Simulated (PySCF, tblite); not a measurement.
A database entry of computed molecular properties. Lists by class give the value and the number of equivalent atoms.

```json
{
 "formula": "C6H10O2SSi",
 "smiles": "CC(=O)/C=C/[Si@H]1OCCS1",
 "charge": 0,
 "multiplicity": 1,
 "geometry_level": "GFN2-xTB",
 "atoms_angstrom": [
  ["C", 3.491, 0.895, 0.728],
  ["C", 2.876, -0.126, -0.195],
  ["O", 3.518, -0.756, -1.003],
  ["C", 1.413, -0.293, -0.029],
  ["C", 0.703, -1.091, -0.829],
  ["Si", -1.147, -1.364, -0.732],
  ["O", -1.706, -0.664, 0.63],
  ["C", -2.869, 0.11, 0.527],
  ["C", -2.853, 0.908, -0.769],
  ["S", -2.309, -0.192, -2.121],
  ["H", 3.318, 0.6, 1.761],
  ["H", 3.018, 1.863, 0.569],
  ["H", 4.559, 0.976, 0.544],
  ["H", 0.943, 0.259, 0.772],
  ["H", 1.243, -1.613, -1.607],
  ["H", -1.571, -2.751, -0.844],
  ["H", -2.905, 0.779, 1.392],
  ["H", -3.743, -0.549, 0.549],
  ["H", -2.144, 1.734, -0.711],
  ["H", -3.839, 1.288, -1.02]
 ],
 "electronic_structure_code": "PySCF",
 "results": {
  "GFN2-xTB geometry": {
   "point_group": "C1",
   "rotational_constants_GHz": [2.017, 0.457, 0.43]
  },
  "PBE0/pcSseg-1 ground state and GIAO shieldings, non-relativistic": {
   "dipole_D": 3.91,
   "homo_eV": -6.97,
   "lumo_eV": -2.1,
   "shift_vs_computed_TMS_C_by_class_ppm": [
    [197.9, 1],
    [148.3, 1],
    [146.6, 1],
    [70.8, 1],
    [36.4, 1],
    [34.1, 1]
   ],
   "shift_vs_computed_TMS_H_by_class_ppm": [
    [7.22, 1],
    [6.78, 1],
    [5.78, 1],
    [4.52, 1],
    [3.77, 1],
    [3.06, 1],
    [2.75, 1],
    [2.27, 3]
   ],
   "shielding_other_nuclei_by_class_ppm": [
    ["O", -314.6, 1],
    ["O", 290.8, 1],
    ["Si", 340.4, 1],
    ["S", 651.9, 1]
   ],
   "charges_hirshfeld_e_by_atom": [-0.12, 0.16, -0.23, -0.05, -0.12, 0.4, -0.23, 0.01, -0.07, -0.12, 0.06, 0.06, 0.05, 0.05, 0.05, -0.07, 0.05, 0.04, 0.04, 0.05]
  },
  "GFN2-xTB harmonic vibrations, gas phase": {
   "strongest_ir_bands_cm-1_km_per_mol_modes": [
    [608.7, 145.9, 1],
    [672.5, 130.9, 1],
    [851.4, 126.1, 1],
    [1202.1, 209.4, 1],
    [1739.0, 267.0, 1],
    [2326.8, 237.5, 1]
   ],
   "zpe_kcal_per_mol": 92.9
  }
 }
}
```

With B = h/(8π²I), that is 505.379 GHz u Å² over I, the principal moments of inertia are 250.6, 1106.0 and 1175.9 u Å² (most abundant isotopes); the inertial defect Ic − Ia − Ib is -180.7 u Å² (zero for a rigid planar frame, negative otherwise). The rotational constants make it an asymmetric top with κ = (2B − A − C)/(A − C) = -0.97, nearer the prolate limit (−1).

 NMR classes are plain means over equivalent atoms (diastereotopic ones count apart unless rotation or inversion swaps them), as if these changed places fast; in this geometry the members of some classes differ.

For the NMR shielding job (PBE0/pcSseg-1), the run took 1.9 min on an Arm Neoverse N1 with one thread, no GPU, on a shared host, and the process peaked at 1.1 GiB of memory.

One conformer stands for the species.
